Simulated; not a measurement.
Reaction (redistribution): `[SH][Mg][SH]` + `F[CH2][SnH3]` → `[MgH][SH]` + `F[CH2][SnH2][SH]`

Calculated with an electronic-structure code (gas phase, PBE0-D4/def2-TZVP geometries, no zero-point term in ΔE). CCSD(T)/CBS is the MP2 limit (def2-TZVPP, def2-QZVPP) plus CCSD(T) − MP2 in def2-TZVPP, frozen cores. Elements past krypton have def2 core potentials. For Mg, Sn outer-core shells are correlated without core-valence functions, which leaves a few kJ/mol of doubt a bond. Each species was taken in one conformer, which may not be the lowest.

```
           species  CCSD(T)/CBS(def2) energy (Eh)
    `[SH][Mg][SH]`                     -996.73763
    `F[CH2][SnH3]`                     -354.83026
       `[MgH][SH]`                     -598.89578
`F[CH2][SnH2][SH]`                     -752.64602
```

Problem. Work out ΔE.

Solution. ΔE = (-598.89578) + (-752.64602) − (-996.73763) − (-354.83026) = 0.02609 Eh = +68.5 kJ/mol.

Largest T1 diagnostic among the species: 0.013.

Leaving LDA and LC-ωPBE aside and taking each functional with its dispersion term where it has one, the values, not all of them listed here, spread over 15.3 kJ/mol, from B97M-V to r2SCAN0-D4. The D4 term adds −6.0 kJ/mol with B3LYP and −3.3 kJ/mol with PBE0; it sums over pairs of atoms, weighted by their polarisabilities, and B3LYP, whose exchange is more repulsive, gets the larger term.

B3LYP here is the variant with VWN-RPA as its local correlation; programs differ in this.

Wall-clock times of runs on species here (4 to 9 atoms): PBE0-D4/def2-TZVPP single point (4 runs), 0.7 to 2.4 s each; B97M-V/def2-TZVPP single point (4 runs), 2 to 7.5 s each; MP2/def2-QZVPP single point (2 runs), 11 to 14 s each; CCSD(T)/def2-QZVPP single point (2 runs), 26 s to 2.1 min each. They ran on 2 to 4 threads of various Arm Neoverse and Intel Xeon processors (where recorded). Some hosts were shared with other jobs. The program was a development build.
